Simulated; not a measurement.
Stretching the Br1–Br2 bond in Br2 (multiplicity 1 held). Energies count from the point at 2.316 Å.


Restricted levels (R-, RO-) in cc, def2 and unpolarised 6-31G sets keep to the state of the molecule at rest. U- levels take the lowest unrestricted solution at each point, which mixes spins at long bonds. Active spaces are followed from rest. Of the coupled-cluster curves, these end over 12 kcal/mol above U-CCSD(T), on another limit or by the restricted method's failure: R-CCSD/cc-pVTZ. Levels need not reach the same state.

Cores are frozen in the correlated methods. Filled d and f shells under p-block atoms count as core.

Programs: an electronic-structure code (Gaussian basis) for Hartree–Fock, density functionals and correlated methods. Values without a source in brackets are computed.

Energies in kcal/mol.

| R (Å) | U-PBE/cc-pVTZ | U-wB97X-V/cc-pVTZ | R-CCSD/cc-pVTZ | U-CCSD/cc-pVTZ | CASSCF(14,8)/cc-pVTZ | FIC-MRCISD+Q on CASSCF(14,8)/cc-pVTZ |
|---|---|---|---|---|---|---|
| 1.853 | 73.4 | 69.0 | 75.5 | 75.5 | 80.0 | 76.7 |
| 2.084 | 12.0 | 9.2 | 12.0 | 12.0 | 14.5 | 12.7 |
| 2.316 | 0.0 | 0.0 | 0.0 | 0.0 | 0.0 | 0.0 |
| 2.547 | 6.7 | 10.3 | 7.6 | 8.4 | 4.5 | 6.4 |
| 2.779 | 19.3 | 26.7 | 20.9 | 23.0 | 14.1 | 17.9 |
| 3.126 | 35.9 | 41.4 | 39.9 | 37.2 | 26.3 | 32.6 |
| 3.474 | 46.5 | 46.7 | 53.0 | 41.5 | 32.6 | 40.7 |
| 4.053 | 55.0 | 48.8 | 63.6 | 42.4 | 35.7 | 44.9 |
| 4.631 | 56.8 | 49.3 | 67.5 | 42.6 | 35.8 | 45.3 |
| 5.326 | 57.3 | 49.6 | 69.2 | 42.8 | 35.8 | 45.5 |
| 6.252 | 57.4 | 49.8 | 69.9 | 42.9 | 35.8 | 45.6 |
| 7.410 | 57.4 | 49.8 | 70.2 | 42.9 | 35.9 | 45.6 |
| 9.263 | 57.5 | 49.8 | 70.4 | 42.9 | 35.9 | 45.6 |

Doubts at one or more of the structures used: a spin-contaminated determinant (U-PBE/cc-pVTZ, U-wB97X-V/cc-pVTZ, U-CCSD/cc-pVTZ); a restricted determinant that unrestricted orbitals would lower (R-CCSD/cc-pVTZ); other coupled-cluster roots lie near (R-CCSD/cc-pVTZ); T1 above 0.05 (U-CCSD/cc-pVTZ); the program's own flag: other amplitudes (U-CCSD/cc-pVTZ).

The program is a code for electronic structure.
